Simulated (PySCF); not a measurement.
Isomers of CH8GeOSi, mass 137.956 u with the commonest isotopes. Theory: PBE0-D3(BJ)/def2-SVP geometry optimisation, gas phase (PySCF 2.14.0). One conformer each, none proved a minimum here; rigid rotors.

**Question.** Order these by radius of gyration √(Σ m r²/M), smallest first.
A. `[CH3:1][O:2][GeH2:3][SiH3:4]` with C1–O2–Ge3–Si4 179°
B. `[CH3:1][O:2][SiH2:3][GeH3:4]` with C1–O2–Si3–Ge4 -178°
C. `[CH3:1][SiH2:2][O:3][GeH3:4]` with C1–Si2–O3–Ge4 65°
D. `[CH3:1][GeH2:2][O:3][SiH3:4]` with C1–Ge2–O3–Si4 -65°
E. `[OH:1][SiH2:2][CH2:3][GeH3:4]` with H–O1–Si2–C3 -64°, O1–Si2–C3–Ge4 -38°

**Answer.** A (1.556 Å), D (1.572 Å), E (1.652 Å), C (1.693 Å), B (1.783 Å).

**Question.** Order these by rotational constant A, smallest first.
A. `[OH:1][SiH2:2][CH2:3][GeH3:4]` with H–O1–Si2–C3 -64°, O1–Si2–C3–Ge4 -38°
B. `[CH3:1][SiH2:2][O:3][GeH3:4]` with C1–Si2–O3–Ge4 65°
C. `[CH3:1][O:2][SiH2:3][GeH3:4]` with C1–O2–Si3–Ge4 -178°
D. `[CH3:1][GeH2:2][O:3][SiH3:4]` with C1–Ge2–O3–Si4 -65°
E. `[CH3:1][O:2][GeH2:3][SiH3:4]` with C1–O2–Ge3–Si4 179°

**Answer.** A (7327 MHz), D (7563 MHz), E (8335 MHz), B (8946 MHz), C (11991 MHz).

**Question.** Order these by out-of-plane moment Σ m c² = (Ia + Ib − Ic)/2, smallest first.
A. `[CH3:1][SiH2:2][O:3][GeH3:4]` with C1–Si2–O3–Ge4 65°
B. `[CH3:1][GeH2:2][O:3][SiH3:4]` with C1–Ge2–O3–Si4 -65°
C. `[OH:1][SiH2:2][CH2:3][GeH3:4]` with H–O1–Si2–C3 -64°, O1–Si2–C3–Ge4 -38°
D. `[CH3:1][O:2][SiH2:3][GeH3:4]` with C1–O2–Si3–Ge4 -178°

**Answer.** D (7.72 u·Å²), A (11.22 u·Å²), B (11.52 u·Å²), C (11.87 u·Å²).

```tsv
SMILES	point group	Ia (u·Å²)	Ib (u·Å²)	Ic (u·Å²)	κ	μa (D)	μb (D)	μc (D)
[CH3][GeH2][O][SiH3]	C1	66.82	285.47	329.24	-0.92	1.44	0.87	0.48
CO[SiH2][GeH3]	near Cs	42.14	404.03	430.73	-0.99	1.08	0.52	0.04
C[SiH2][O][GeH3]	C1	56.49	350.33	384.38	-0.97	0.47	1.23	0.40
C[O][GeH2][SiH3]	near Cs	60.63	281.20	326.25	-0.93	0.19	0.96	0.01
O[SiH2][CH2][GeH3]	C1	68.97	319.53	364.76	-0.93	0.20	0.82	1.60
```

Time and hardware: 5 timed runs behind this (PBE0-D3(BJ)/def2-SVP geometry optimisation; inputs of 12 atoms) needed 95 s to 3.1 min of wall time each (median 2.8 min), on one thread of AMD EPYC or Intel Xeon at 2.5 GHz (where recorded). Some hosts were shared, so the times are rough.
